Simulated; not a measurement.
Two isomers of CH6AlNSi: A = `[AlH2][CH]1N[SiH2]1`, B = `[AlH2][N]1C[SiH2]1`.

Program: an electronic-structure code. Geometries: PBE0-D4/def2-TZVP. ΔE: electronic, gas phase. CCSD(T)/CBS is the MP2 limit (def2-TZVPP, def2-QZVPP) plus CCSD(T) − MP2 in def2-TZVPP, frozen cores. DFT in def2-TZVPP. B3LYP here is the variant with VWN-RPA as its local correlation; programs differ in this.

Which isomer does CCSD(T)/CBS put lower? Give the gap. (An estimate is asked.)

The program gave: B, by 104.6 kJ/mol.

Give E(B) − E(A) in kJ/mol with HF/def2-TZVPP, PBE0-D4, BLYP-D4, B3LYP-D4, LDA (SPW92), CCSD(T)/def2-TZVPP, ωB97M-V. (Best estimate.)

The program gave: HF/def2-TZVPP -122.0, PBE0-D4 -100.4, BLYP-D4 -105.7, B3LYP-D4 -109.0, LDA (SPW92) -97.0, CCSD(T)/def2-TZVPP -106.8, ωB97M-V -105.4. None reverses the order clearly.

Does the order hold for the free energy at 298.15 K (harmonic terms from PBE0-D4)? (An estimate is asked.)

Computed: Yes: G(B) − G(A) = -102.2 kJ/mol.

Largest T1 diagnostic: 0.013.

At CCSD(T), def2-SVP lies −9.9 kJ/mol from the extrapolated value and def2-TZVPP −2.2 kJ/mol. Leaving LDA and LC-ωPBE aside and taking each functional with its dispersion term where it has one, the values, not all of them listed here, spread over 18.7 kJ/mol, from BHLYP-D4 to PBE-D4.

Wall-clock times of runs on species here (10 atoms): BLYP-D4/def2-TZVPP single point (2 runs), 1.9 to 2.8 s each; PBE0-D4/def2-TZVP vibrational analysis (2 runs), 2 to 2.9 min each. They ran on 2 threads of Arm Neoverse V2 or Intel Xeon 6975P-C. The hosts were shared, so the times are rough. The program was a development build.
